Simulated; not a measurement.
Program: an electronic-structure code. Geometries: PBE0-D4/def2-TZVP. ΔE: electronic, gas phase. CCSD(T)/CBS adds triple-zeta CCSD(T) − MP2 to the extrapolated MP2 energy (def2 sets, frozen cores). This one scheme is used for every species. Functionals use def2-TZVPP. B3LYP here is the variant with VWN-RPA as its local correlation; programs differ in this. One conformer a species, not always the lowest.

Consider the β-hydride elimination: `CO[SiH](N)F` → `N[SiH2]F` + `C=O`.

`CO[SiH](N)F`:

Cartesian coordinates in Å:
```
C -1.812 -0.601 -0.010
O -0.727 0.248 0.294
Si 0.757 0.132 -0.358
N 1.781 1.059 0.607
F 1.118 -1.430 -0.412
H -1.532 -1.656 0.068
H -2.191 -0.411 -1.020
H -2.613 -0.397 0.703
H 0.849 0.583 -1.763
H 2.673 1.386 0.281
H 1.698 1.086 1.610
```

`N[SiH2]F`:

Z-matrix (Å, degrees):
```
Si
F 1 1.605
N 1 1.696 2 114.6
H 1 1.479 2 105.8 3 -119.3
H 1 1.479 2 105.8 3 119.3
H 3 1.006 1 122.0 2 77.5
H 3 1.006 1 122.0 2 -77.5
```

`C=O`:

```xyz
4

C     0.003    0.002   -0.003
O    -0.829   -0.460    0.720
H     0.253   -0.457   -0.981
H     0.572    0.915    0.264
```

(1) Is it downhill or uphill in electronic energy at CCSD(T)/CBS, and by how much? (Best estimate.)

(2) What do these levels give: revPBE-D4, r2SCAN0-D4, BLYP, B3LYP, r2SCAN0, CCSD/def2-SVP? (An estimate is asked.)

Largest T1 diagnostic among the species: 0.015.

Results:

(1) The program gave: Uphill: ΔE = +222.3 kJ/mol.

(2) The calculation gave: revPBE-D4 203.3, r2SCAN0-D4 239.7, BLYP 180.5, B3LYP 201.7, r2SCAN0 237.1, CCSD/def2-SVP 192.1 kJ/mol.

At CCSD(T), def2-SVP lies −34.1 kJ/mol from the extrapolated value and def2-TZVPP −6.8 kJ/mol. From PBE to PBE0 (25 % exact exchange), in def2-TZVPP and without D4, ΔE moves by +17.7 kJ/mol.

Wall times of runs on species here (4 to 11 atoms): CCSD(T)/def2-SVP single point (3 runs), 0.3 to 3.2 s each; revPBE-D4/def2-TZVPP single point (3 runs), 0.35 to 1.9 s each; PBE-D4/def2-TZVPP single point (3 runs), 0.4 to 2 s each; r2SCAN0-D4/def2-TZVPP single point (3 runs), 0.7 to 3.5 s each; CCSD(T)/def2-TZVPP single point (3 runs), 1 to 45 s each; PBE0-D4/def2-TZVP vibrational analysis (3 runs), 4 to 87 s each. They ran on 2 to 4 threads (processor not recorded). The program was a development build.
